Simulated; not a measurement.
System: barium atom, Ba, charge 0, multiplicity 1.

Wanted: ionisation energy to the doublet, in eV. Terms: each state is the SCF solution reached for its charge and spin; LANL2DZ with its own core potentials from Na on; def2 sets with scalar-relativistic core potentials past Kr; spin-orbit terms left out; UHF or UKS for open shells.

```json
[
 {"species": "charge 1, doublet", "coefficient": "+1", "E at B3LYP/LANL2DZ, Eh": "-25.01509", "E at wB97X-V/def2-TZVPD, Eh": "-25.24556"},
 {"species": "charge 0, singlet", "coefficient": "-1", "E at B3LYP/LANL2DZ, Eh": "-25.21587", "E at wB97X-V/def2-TZVPD, Eh": "-25.42971"}
]
```

 1 Eh = 27.2114 eV.

Task: Work the quantity out at each level.

Result: 
- B3LYP/LANL2DZ: the sum of coefficient times E is 0.20078 Eh, or 5.464 eV. Result: 5.46 eV.
- wB97X-V/def2-TZVPD: the sum of coefficient times E is 0.18415 Eh, or 5.011 eV. Result: 5.01 eV.

The program is a quantum-chemistry and plane-wave code.
